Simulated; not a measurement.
**Nudged elastic band run: B₁₀N₉**

Input file:

```yaml
crystal:
  lattice:
    - [7.53, 0.0, 0.0]
    - [-3.765, 6.521171, 0.0]
    - [0.0, 0.0, 12.0]
  atoms:
    - { symbol: B, position: [-0.00339042, -0.0093019, 0.07994341] }
    - { symbol: "N", position: [0.21844304, 0.10323113, 0.07454298] }
    - { symbol: B, position: [-0.00413146, 0.32581539, 0.08056294] }
    - { symbol: "N", position: [0.21860794, 0.43684179, 0.08208481] }
    - { symbol: B, position: [-0.00430335, 0.65904798, 0.07777889] }
    - { symbol: "N", position: [0.21805728, 0.77006247, 0.07356389] }
    - { symbol: B, position: [0.3291906, -0.0075405, 0.07400338] }
    - { symbol: "N", position: [0.5515919, 0.10359579, 0.07359749] }
    - { symbol: B, position: [0.33097894, 0.32506811, 0.07999181] }
    - { symbol: "N", position: [0.55094278, 0.43370312, 0.08340118] }
    - { symbol: B, position: [0.32331464, 0.65694693, 0.08180241] }
    - { symbol: "N", position: [0.54896643, 0.77270755, 0.09718232] }
    - { symbol: B, position: [0.66473988, -0.00164483, 0.08178822] }
    - { symbol: "N", position: [0.88484128, 0.10307164, 0.08205214] }
    - { symbol: B, position: [0.66261114, 0.32596153, 0.07781055] }
    - { symbol: "N", position: [0.88534159, 0.43631819, 0.07953222] }
    - { symbol: B, position: [0.66767316, 0.65401776, 0.10961076], spin: 0.06 }
    - { symbol: "N", position: [0.88797336, 0.77073716, 0.08335084] }
    - { symbol: B, position: [0.58436985, 0.73745986, 0.22739918], spin: 0.19 }
magnetization:
  spin_polarized: true
basis:
  ecutwfc: 420.0
kpoints:
  mp_grid: { grid: [2, 2, 1] }
hamiltonian:
  xc: pbe
  pseudopotentials: { kind: paw, paw: { folder: soft_1 } }
scf:
  occupations: { method: fermi_dirac, width: 0.02 }
  lower_state_search: "off"
neb:
  images: 5
  f_tol: 0.05
  initial_path: idpp
  max_iterations: 32
  final_atoms:
    - { symbol: B, position: [-0.00430334, -0.00761867, 0.07777889] }
    - { symbol: "N", position: [0.21805729, 0.10339582, 0.07356389] }
    - { symbol: B, position: [-0.00339041, 0.32403145, 0.07994341] }
    - { symbol: "N", position: [0.21844305, 0.43656448, 0.07454298] }
    - { symbol: B, position: [-0.00413145, 0.65914874, 0.08056294] }
    - { symbol: "N", position: [0.21860795, 0.77017514, 0.08208481] }
    - { symbol: B, position: [0.32331465, -0.00971972, 0.08180241] }
    - { symbol: "N", position: [0.54896644, 0.1060409, 0.09718232] }
    - { symbol: B, position: [0.32919061, 0.32579285, 0.07400338] }
    - { symbol: "N", position: [0.55159191, 0.43692914, 0.07359749] }
    - { symbol: B, position: [0.33097895, 0.65840146, 0.07999181] }
    - { symbol: "N", position: [0.55094279, 0.76703647, 0.08340118] }
    - { symbol: B, position: [0.66767317, -0.01264889, 0.10961076] }
    - { symbol: "N", position: [0.88797337, 0.10407051, 0.08335084] }
    - { symbol: B, position: [0.66473989, 0.33168852, 0.08178822] }
    - { symbol: "N", position: [0.88484129, 0.43640499, 0.08205214] }
    - { symbol: B, position: [0.66261115, 0.65929488, 0.07781055] }
    - { symbol: "N", position: [0.8853416, 0.76965154, 0.07953222] }
    - { symbol: B, position: [0.58436986, 1.07079321, 0.22739918] }
  order_check: true
```

Command:

```bash
$ dft run input.yaml --threads 2 --pin off --max-ram 5120MiB --backend cpu --events-out ev --progress --plain --runs-dir out
```

Output, in part (warnings, iteration lines):

```
NEB end point (image 0): max|allowed force component| = 1.405e-2 eV/Å (the criterion of neb.relax_end_points is 1.000e-2)
NEB end point (image 6): max|allowed force component| = 1.404e-2 eV/Å (the criterion of neb.relax_end_points is 1.000e-2)
NEB iter   1: max|band force component| = 2.155e0 eV/Å  barrier→ = 0.6862 eV  barrier← = 0.6862 eV  Δτ_max = 0.1979 Å  (122 SCF iters)
NEB iter   2: max|band force component| = 7.257e-1 eV/Å  barrier→ = 0.3079 eV  barrier← = 0.3079 eV  Δτ_max = 0.1128 Å  (68 SCF iters)
NEB iter   3: max|band force component| = 6.038e-1 eV/Å  barrier→ = 0.2718 eV  barrier← = 0.2718 eV  Δτ_max = 0.1926 Å  (63 SCF iters)
NEB iter   4: max|band force component| = 4.146e-1 eV/Å  barrier→ = 0.2601 eV  barrier← = 0.2601 eV  CI = image 4  Δτ_max = 0.2000 Å  (61 SCF iters)
NEB iter   5: max|band force component| = 7.708e-1 eV/Å  barrier→ = 0.2582 eV  barrier← = 0.2582 eV  CI = image 4  Δτ_max = 0.0995 Å  (59 SCF iters)
NEB iter   6: max|band force component| = 2.690e-1 eV/Å  barrier→ = 0.2582 eV  barrier← = 0.2582 eV  CI = image 4  Δτ_max = 0.0195 Å  (56 SCF iters)
NEB iter   7: max|band force component| = 9.056e-2 eV/Å  barrier→ = 0.2577 eV  barrier← = 0.2577 eV  CI = image 4  Δτ_max = 0.0357 Å  (48 SCF iters)
NEB iter   8: max|band force component| = 1.479e-1 eV/Å  barrier→ = 0.2577 eV  barrier← = 0.2577 eV  CI = image 4  Δτ_max = 0.0178 Å  (49 SCF iters)
NEB iter   9: max|band force component| = 1.743e-2 eV/Å  barrier→ = 0.2577 eV  barrier← = 0.2577 eV  CI = image 4  Δτ_max = 0.0000 Å  (396 SCF iters)
```

The forces met the threshold. The profile has 2 maxima (images 1, 4) with wells between them (image 2): this band takes more than one step, which may be the mechanism or a detour left from its start path. By the program's own check the climbing image is a first-order saddle point (lowest curvatures found: -1.03 and 1.68 eV/Å²). Limits of this set-up: coarse k mesh, slab without dipole correction.

Final band (atoms are numbered from 1 in the order of the input):

```
image  path coordinate (Å)  energy (eV)  N12–B19 (Å)  B17–B19 (Å)  N8–B19 (Å)
    0                 0.00        0.000         1.63         1.78        3.43
    1                 0.51        0.134         1.68         2.00        3.07
    2                 1.02        0.002         1.62         2.42        2.80
    3                 1.53        0.129         1.88         2.81        2.59
    4                 2.05        0.258         2.28         3.24        2.28
    5                 2.53        0.141         2.57         3.58        1.91
    6                 3.01        0.000         2.78         3.87        1.63
```

Time of the run: 19 min on 2 threads of Arm Neoverse V1, with other jobs on the host, peak memory 2.1 GiB.
